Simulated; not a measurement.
Species: Md3+. Configuration: [Rn] 5f12 (the NIST ground configuration).

Method: scalar-relativistic Kohn-Sham, Wu-Cohen GGA, spin-polarised, spherical densities, finite nucleus; open shells are filled with parallel spins first (spin-orbit coupling, left out, can overturn this in heavy ions); Fermi nuclear charge, rms radius 5.89 fm (estimated from 0.836 A^(1/3) + 0.57 fm); computed with a radial shooting solver on a logarithmic mesh with Libxc functionals.

Energy parts (Ry):
part                        energy
total                  -71209.2714
kinetic                 87485.7935
electron-nucleus      -183520.6128
Hartree                 25941.2980
exchange-correlation    -1115.7501

Orbitals (lengths in bohr, moments of r in powers of bohr; r(90%) holds 90 % of the orbital's charge):
| orbital | occ. | eigenvalue (Ry) | r(90%) |
|---|---|---|---|
| 1s up | 1 | -10747.71 | 0.0221 |
| 1s down | 1 | -10747.71 | 0.0221 |
| 2s up | 1 | -2087.246 | 0.0777 |
| 2s down | 1 | -2087.245 | 0.0777 |
| 2p up | 3 | -1670.584 | 0.0779 |
| 2p down | 3 | -1670.583 | 0.0779 |
| 3s up | 1 | -543.8278 | 0.189 |
| 3s down | 1 | -543.8052 | 0.189 |
| 3p up | 3 | -430.5651 | 0.202 |
| 3p down | 3 | -430.5410 | 0.202 |
| 3d up | 5 | -346.0482 | 0.190 |
| 3d down | 5 | -346.0289 | 0.190 |
| 4s up | 1 | -147.3146 | 0.393 |
| 4s down | 1 | -147.2999 | 0.393 |
| 4p up | 3 | -110.4606 | 0.433 |
| 4p down | 3 | -110.4482 | 0.433 |
| 4d up | 5 | -78.25949 | 0.457 |
| 4d down | 5 | -78.24559 | 0.457 |
| 4f up | 7 | -45.90528 | 0.459 |
| 4f down | 7 | -45.88362 | 0.459 |
| 5s up | 1 | -35.70342 | 0.783 |
| 5s down | 1 | -35.63720 | 0.782 |
| 5p up | 3 | -23.83995 | 0.897 |
| 5p down | 3 | -23.75667 | 0.896 |
| 5d up | 5 | -12.75409 | 1.06 |
| 5d down | 5 | -12.66003 | 1.06 |
| 5f up | 7 | -2.67527 | 1.63 |
| 5f down | 5 | -2.58678 | 1.65 |
| 6s up | 1 | -6.77715 | 1.72 |
| 6s down | 1 | -6.70091 | 1.73 |
| 6p up | 3 | -3.99058 | 2.19 |
| 6p down | 3 | -3.93750 | 2.20 |
| 6d up | 0 | -1.74365 | 3.38 |
| 6d down | 0 | -1.72032 | 3.41 |
| 7s up | 0 | -1.82238 | 4.07 |
| 7s down | 0 | -1.80931 | 4.09 |

The highest occupied level is 5f down at -35.195 eV. Summed over all electrons, <r^2> = 47.54 bohr^2, which gives a Langevin (diamagnetic) susceptibility term of -37.7 x 10^-6 cm^3/mol. The electron density at the nucleus is 1.495e+07 e/bohr^3 (large components only). Spin moment in Bohr magnetons: 2. The spin density at the nucleus is -8.77 e/bohr^3 (1s 0.01, 2s -1.81, 3s -11.46, 4s 10.35, 5s -36.93, 6s 31.08).

Timing: the calculation behind this took 0.47 s on one thread (processor not recorded).
